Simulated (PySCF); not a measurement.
(OMe)3Hf-S-SiH3: computed shieldings and shifts

(OMe)3Hf-S-SiH3, C3H12HfO3SSi, point group C1.

Bonds: Hf1-O2, Hf1-O4, Hf1-O6, Hf1-S8, O2-C3, O4-C5, O6-C7, S8-Si9. C3 carries H10, H11, H12; C5 carries H13, H14, H15; C7 carries H16, H17, H18; Si9 carries H19, H20, H21.

GIAO calculations in PySCF 2.14.0 with density-fitted response routines on the PBE0-D3(BJ)/def2-SVP structure: isolated species, scalar relativity only through the core potential, equivalent atoms averaged; basis pcSseg-1 (def2-TZVP on Hf).

Question: Give the isotropic shieldings (ppm) with PBE0, wB97X-D.

Answer: 
| atoms | environment | PBE0 | wB97X-D |
| --- | --- | --- | --- |
| S8 | sulfur bonded to Hf, Si | 686 | 700 |
| Si9 | silicon bonded to S, 3 H | 413.7 | 413.0 |
| O2/O4/O6 | oxygen bonded to C, Hf | 160.9 | 172.2 |
| C3/C5/C7 | carbon bonded to O, 3 H | 123.8 | 124.7 |
| H19/H20/H21 | hydrogen on a silicon bonded to S | 26.48 | 26.68 |
| H10/H11/H12/H13/H14/H15/H16/H17/H18 | hydrogen on a carbon bonded to O | 27.27 | 27.47 |
| HOMO–LUMO gap (eV) | – | 6.94 | 10.44 |

Question: And the chemical shifts, against references computed in the same way?

Answer: 
```csv
atoms,"nucleus, reference",PBE0,wB97X-D
S8,"³³S, CS2",-190,-206
Si9,"²⁹Si, TMS",-61.7,-60.1
O2/O4/O6,"¹⁷O, H2O",173.6,161.0
C3/C5/C7,"¹³C, TMS",60.6,59.9
H19/H20/H21,"¹H, TMS",4.79,4.70
H10/H11/H12/H13/H14/H15/H16/H17/H18,"¹H, TMS",3.99,3.91
```

Question: Which part of the shielding of S8 depends on the functional?

Answer: Diamagnetic: PBE0 1063, wB97X-D 1063 ppm; paramagnetic: PBE0 -377, wB97X-D -364 ppm. The diamagnetic part, set mainly by inner electrons, hardly moves; the paramagnetic part goes with low-lying magnetically allowed excitations and carries the spread.

Hf is described by an effective core potential, so it has no shielding of its own here; spin–orbit effects on the atoms bonded to it, which can be large, are absent, and the values of these neighbours are rough. Experimental scales use liquid or dissolved standards, which lie at an offset from isolated H2O (liquid H2O: subtract about 36 ppm).

Wall time of the runs with 21 atoms in the input: wB97X-D/pcSseg-1 Hf:def2-TZVP NMR shielding, 78 s; PBE0/pcSseg-1 Hf:def2-TZVP NMR shielding, 78 s. They ran on one thread of Arm Neoverse V2. The times give a sense of scale, and aren't a controlled comparison. The hosts were shared with other jobs, which can slow a run.
